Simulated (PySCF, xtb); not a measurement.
(3E)-2-fluoropenta-1,3-diene (C₅H₇F), SMILES C=C(F)/C=C/C. Other conformers were not sampled.

Harmonic wavenumbers (cm⁻¹) from xtb with GFN2-xTB at its own minimum, in rising order: 104, 170, 172, 182, 359, 404, 544, 576, 694, 762, 854, 870, 927, 992, 993, 1030, 1130, 1241, 1270, 1294, 1379, 1399, 1470, 1478, 1674, 1686, 2997, 3013, 3042, 3068, 3083, 3137, 3176.

**Question.** What does r2SCAN-D4/def2-SVP in PySCF give at its own minimum? (Estimate from the structure and the level; the computed values follow.)

**Answer.** 132, 184, 192, 220, 377, 427, 589, 609, 724, 812, 835, 876, 943, 979, 989, 1042, 1127, 1266, 1307, 1349, 1382, 1389, 1445, 1456, 1682, 1735, 3018, 3091, 3135, 3162, 3167, 3179, 3293. Paired by order, the mean absolute difference is 34 cm⁻¹ and the zero-point energies are 64.6 and 65.9 kcal/mol.
